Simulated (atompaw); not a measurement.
europium: PAW (atompaw) pseudisation with PBE, scalar-relativistic reference atom.

```json
{"Element": "Eu (Z = 63)", "Generator": "atompaw 4.2.0.5", "Type": "PAW", "Functional": "PBE", "Relativity": "scalar-relativistic", "Frozen core": "[Kr] 4d10 5s2", "Valence charge": "15", "Reference configuration": "4f7 5p6 5d0 6s1 6p0 (charge +1)", "Partial waves": "6s (bound): rc 3.00 bohr; 6s channel at 0.7 Ry: rc 3.00 bohr; 5p (bound): rc 2.80 bohr; 6p (bound, empty): rc 2.80 bohr; 5d (bound, empty): rc 3.00 bohr; 5d channel at 2.2 Ry: rc 3.00 bohr; 4f (bound): rc 1.65 bohr; 4f channel at -0.25 Ry: rc 1.65 bohr", "Local potential": "troulliermartins scheme with l = 4 at 0 Ry, radius 2.85 bohr", "Core correction": "smooth core density matched at 2.50 bohr", "Augmentation charge": "besselshape compensation charge, radius 2.15 bohr; PAW radius 3.00 bohr; waves and projectors: custom rrkj vanderbiltortho"}
```

All-electron outer shells of the reference configuration (PBE, scalar-relativistic, ld1.x):

```tsv
shell	level (eV)	outermost node (bohr)	outermost maximum (bohr)
4d	-141.00	0.27	0.57
5s	-50.91	0.67	1.23
5p	-30.01	0.72	1.41
4f	-8.90	–	0.60
6s	-8.53	1.66	3.38
5d	-7.13	0.82	2.08
6p	-5.34	1.99	4.35
```

Does the generator finish with these settings?

No. atompaw 4.2.0.5 stopped with "atompaw: The overlap operator has at least one negative eigenvalue!": the overlap operator built from these waves and projectors is not positive definite.

Cost: the atompaw run behind this lasted 10 s of wall time on one thread (processor not recorded).
